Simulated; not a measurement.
Polarisability of the radon ion Rn+, [Hg] 6p5, at imaginary frequency. All-electron calculation, scalar-relativistic Kohn-Sham, PBE, spin-polarised, spherical densities, finite nucleus; open shells are filled with parallel spins first (spin-orbit coupling, left out, can overturn this in heavy ions); Fermi nuclear charge, rms radius 5.6915 fm. Program: a radial shooting solver on a logarithmic mesh with Libxc functionals. Response by self-consistent Sternheimer equations with the Hartree and adiabatic LDA kernel, the relativistic mass of each level held fixed and spin-orbit coupling left out.

w (hartree),alpha1(iw) (bohr^3)
0.00266,22.65
0.0143,22.64
0.0360,22.55
0.0697,22.26
0.118,21.58
0.186,20.20
0.280,17.88
0.413,14.61
0.605,10.84
0.892,7.282
1.35,4.472
2.12,2.515
3.59,1.232
6.94,0.4593
17.5,0.1069

Static values: alpha1 = 22.65 bohr^3 (3.357 angstrom^3; uncoupled 37.56). C6 = 231.8, triple-dipole C9 = 3717 atomic units. One-pole (London) frequency 4 C6 / (3 alpha1^2) = 0.602 hartree, against 0.573 for minus the highest occupied eigenvalue.

Time and hardware: the run behind this took 2.3 s on one thread (processor not recorded).
